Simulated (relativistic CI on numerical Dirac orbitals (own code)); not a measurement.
Electric-dipole transitions in Mc XIII

Calculated at this level of theory: Dirac-Coulomb-Breit CI, separate exchange-only KLI orbitals for each configuration, model QED, unscaled Slater integrals (own radial code, finite nucleus).

CI space (outside the closed core [Xe] 4f14 5d10 5f14 6s2): 6p6 6d3, 6p6 6d2 7s, 6p6 6d2 6f, 6p5 6d4, 6p6 6d2 7p, 6p6 6d 7s 7p, 6p6 6d 6f 7s, 6p6 6d2 6g, 6p6 6d2 5g, 6p6 6d2 7d, 6p6 6d 7s2, 6p6 6f 7s2, 6p6 7s2 7p, 6p6 6g 7s2, 6p6 5g 7s2, 6p6 6d 6f2, 6p6 6f2 7s, 6p6 6f3, 6p6 6f2 7p, 6p6 6f2 6g, 6p6 5g 6f2, 6p6 6d 5g2, 6p6 5g2 7s, 6p6 5g2 6f, 6p6 5g2 7p, 6p6 5g2 6g, 6p6 5g3, 6p6 6d 5g 7s, 6p6 5g 6f 7s, 6p6 5g 7s 7p, 6p6 5g 6g 7s, 6p6 6d 7p2, 6p6 7s 7p2, 6p6 6f 7p2, 6p6 7p3, 6p6 6g 7p2, 6p6 5g 7p2. Double excitations out of closed p, d and f shells are left out; levels of such configurations are missing from the list, as are those of other unlisted configurations, and high levels can miss mixing partners. These lack a partner that the ground configuration has and come out too high: 6p6 6d2 7d.

```tsv
λ vac (nm)	Lower	Upper	A (s⁻¹)	log gf	S velocity/length
16.698	6p6 6d3 4F_3/2 [1]	6p5 6d4 4D°_1/2 [145]	2.41e+11	0.30	0.65
16.722	6p6 6d3 4F_5/2 [2]	6p5 6d4 2F°_7/2 [200]	1.77e+11	0.77	0.70
16.783	6p6 6d3 4F_3/2 [1]	6p5 6d4 4D°_1/2 [139]	1.66e+11	0.15	0.66
16.799	6p6 6d3 4F_5/2 [2]	6p6 6d2 6f 2F°_5/2 [197]	3.45e+10	-0.06	0.65
16.992	6p6 6d3 4P_3/2 [3]	6p6 6d2 6f 2F°_5/2 [197]	4.43e+10	0.06	0.70
17.061	6p6 6d3 2G_7/2 [4]	6p5 6d4 2F°_7/2 [200]	6.99e+10	0.39	0.65
17.088	6p6 6d3 4F_5/2 [2]	6p5 6d4 2D°_3/2 [183]	9.51e+10	0.22	0.64
17.106	6p6 6d3 2H_9/2 [6]	6p5 6d4 2F°_7/2 [200]	5.52e+10	0.29	0.53
17.287	6p6 6d3 4P_3/2 [3]	6p5 6d4 2D°_3/2 [183]	8.81e+10	0.20	0.63
17.457	6p6 6d3 4P_1/2 [5]	6p5 6d4 2D°_3/2 [183]	1.03e+11	0.27	0.71
19.758	6p6 6d3 4F_9/2 [9]	6p5 6d4 4G°_11/2 [162]	2.60e+10	0.26	0.84
19.796	6p6 6d3 2H_11/2 [13]	6p6 6d2 6f 2K°_13/2 [172]	1.90e+10	0.19	0.82
20.434	6p6 6d3 2H_9/2 [6]	6p6 6d2 6f 4I°_11/2 [80]	1.87e+10	0.15	0.79
21.256	6p6 6d3 4F_5/2 [2]	6p6 6d2 7p 4F°_3/2 [59]	2.73e+10	-0.13	0.83
21.263	6p6 6d3 4F_9/2 [9]	6p6 6d2 7p 4D°_7/2 [107]	3.61e+10	0.29	0.84
21.265	6p6 6d3 2G_9/2 [17]	6p6 6d2 7p 2F°_7/2 [182]	3.90e+10	0.33	0.80
21.393	6p6 6d3 4F_7/2 [8]	6p6 6d2 7p 4D°_5/2 [93]	2.87e+10	0.07	0.79
21.513	6p6 6d3 2H_11/2 [13]	6p6 6d2 7p 2G°_9/2 [117]	3.46e+10	0.38	0.84
21.744	6p6 6d3 2H_9/2 [6]	6p6 6d2 7p 2G°_7/2 [63]	2.90e+10	0.22	0.82
26.915	6p6 6d3 2G_7/2 [4]	6p6 6d2 7p 2F°_7/2 [46]	1.14e+10	0.00	0.63
27.026	6p6 6d3 2H_9/2 [6]	6p6 6d2 7p 2F°_7/2 [46]	1.63e+10	0.15	0.60
27.335	6p6 6d3 2G_7/2 [4]	6p6 6d2 7p 2D°_5/2 [44]	2.14e+10	0.16	0.62
27.491	6p6 6d3 4F_5/2 [2]	6p6 6d2 7p 4F°_5/2 [40]	1.25e+10	-0.07	0.63
27.493	6p6 6d3 2H_9/2 [6]	6p6 6d2 7p 2H°_9/2 [43]	1.63e+10	0.27	0.65
27.591	6p6 6d3 4F_3/2 [1]	6p6 6d2 7p 2D°_3/2 [36]	3.15e+10	0.16	0.64
28.120	6p6 6d3 2H_11/2 [13]	6p6 6d2 7p 2G°_9/2 [50]	1.83e+10	0.34	0.62
33.560	6p6 6d2 7s 4F_9/2 [31]	6p6 6d2 7p 4G°_11/2 [178]	2.86e+10	0.76	0.84
33.637	6p6 6d2 7s 4F_7/2 [23]	6p6 6d2 7p 4G°_9/2 [92]	2.92e+10	0.69	0.87
33.683	6p6 6d2 7s 2G_9/2 [26]	6p6 6d2 7p 2H°_11/2 [118]	2.64e+10	0.73	0.87
34.086	6p6 6d2 7s 4F_5/2 [21]	6p6 6d2 7p 2G°_7/2 [63]	2.49e+10	0.54	0.91
```

Terms are leading LS components. Brackets give the number of a level in order of energy, since labels repeat. The list gives strong lines, with weight on those to low levels, among the lowest 200 of 2298 levels, so that lines to higher ones, which can be the strongest, are missing. Levels whose partners in the same complex of configurations lie outside the list can be far off, and so can their lines. Rates are taken at the computed energies, electric ones in the length gauge. A velocity-to-length ratio far from 1 marks an uncertain rate.

At this charge energies of transitions that change n are usually good to better than 1 %, and those within a shell (Δn = 0) to a few per cent. Terms inside the open d or f shell come out 10 to 20 % too wide with unscaled integrals. Levels and lines within the n = 5 or 6 shells can be off by up to 10 % or somewhat more, and those that change n by about 2 %, since core polarisation is missing.

LS names give the leading component of a level, which can be under half, so a name can repeat, a term be missing and a line seem to break the LS rules.

The run behind this needed 4.2 s of wall time on one thread of Intel Xeon 6975P-C (Granite Rapids). The host was shared with other jobs, which can slow a run.
